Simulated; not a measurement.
Reactions of CH$_{8}$Si$_{2}$Te, SMILES `[SiH3]C[SiH2][TeH]`.

Isolated molecules relaxed with PBE0-D4/def2-TZVP; ΔE leaves out vibrations. CBS: MP2 limit from def2 TZ/QZ plus the TZ coupled-cluster correction, frozen cores. This one scheme is used for every species. Double bonds are as drawn, so ΔE can hold a change between cis and trans. DFT in def2-TZVPP. Elements past krypton have def2 core potentials. For Te outer-core shells are correlated without core-valence functions, which leaves a few kJ/mol of doubt a bond. Each species was taken in one conformer, which may not be the lowest.

```
                                                                                     reaction  ωB97M-V (eV)  MP2/CBS(def2) (eV)  B2PLYP (eV)  PBE0-D4 (eV)
          `[SiH3]C[SiH2][TeH]` + `C[SiH]1[SiH2]S1` → `[SiH3][SiH]1[SiH2]S1` + `CC[SiH2][TeH]`          0.54                0.56         0.46          0.40
              `[SiH3]C[SiH2][TeH]` + `[SiH3]C(Cl)Cl` → `[SiH3][SiH2][TeH]` + `[SiH3]CC(Cl)Cl`          0.32                0.34         0.25          0.17
        `[SiH3]C[SiH2][TeH]` + `F[SiH2][CH2][AlH2]` → `F[SiH2]C[TeH]` + `[AlH2][SiH2]C[SiH3]`          1.12                1.20         1.13          1.00
                    `[SiH3]C[SiH2][TeH]` + `Cl/C=C/CCl` → `ClC[SiH2][TeH]` + `[SiH3]C/C=C/Cl`          0.20                0.22         0.17          0.20
                                `[SiH3]C[SiH2][TeH]` + `C#CN` → `C#CN[SiH3]` + `C[SiH2][TeH]`         -0.47               -0.49        -0.56         -0.42
                      `[SiH3]C[SiH2][TeH]` + `NC(N)(F)F` → `NC(F)(F)N[SiH3]` + `C[SiH2][TeH]`         -0.44               -0.42        -0.48         -0.38
                      `[SiH3]C[SiH2][TeH]` + `C1=C[Te]1` → `[SiH3][TeH]` + `[SiH3]CC1=C[Te]1`          0.25                0.20         0.16          0.18
  `[SiH3]C[SiH2][TeH]` + `[CH3][Al]([CH3])[Cl]` → `[CH3][Al]([CH3])[TeH]` + `[SiH3]C[SiH2]Cl`          0.11                0.10         0.08          0.11
`[SiH3]C[SiH2][TeH]` + `C#[C][Al]([CH3])[CH3]` → `C#C[SiH2]C[SiH3]` + `[CH3][Al]([CH3])[TeH]`         -0.37               -0.40        -0.42         -0.39
         `[SiH3]C[SiH2][TeH]` + `F[SiH2][SiH2]Cl` → `F[SiH]([SiH3])[SiH2]Cl` + `C[SiH2][TeH]`          0.06                0.12         0.01         -0.07
```

(1) Give the CCSD(T)/CBS values in the same order. (Estimate.)

Largest T1 diagnostic: 0.014, for `[SiH3][SiH]1[SiH2]S1`.

## Answers

(1) Computed: 0.48, 0.27, 1.08, 0.20, -0.48, -0.42, 0.24, 0.10, -0.39, 0.04 eV.

Wall times of runs on species here (5 to 13 atoms): PBE0-D4/def2-TZVPP single point (28 runs), 0.6 to 9.6 s each on 2 to 4 threads; B97M-V/def2-TZVPP single point (15 runs), 1.4 to 19 s each on 2 to 4 threads; wB97M-V/def2-TZVPP single point (28 runs), 1.9 to 28 s each on 2 to 4 threads; PBE0-D4/def2-TZVP relaxation (28 runs), 4.1 s to 2.2 min each on 2 to 4 threads; CCSD(T)/def2-TZVPP single point (28 runs), 3.3 s to 9.3 min each on 2 to 4 threads, plus one NVIDIA H100 GPU for one of the runs; PBE0-D4/def2-TZVP vibrational analysis (15 runs), 15 s to 4 min each on 2 to 4 threads. They ran on various AMD EPYC, Arm Neoverse and Intel Xeon processors (where recorded). Some hosts and some GPUs were shared with other jobs. The program was a development build.
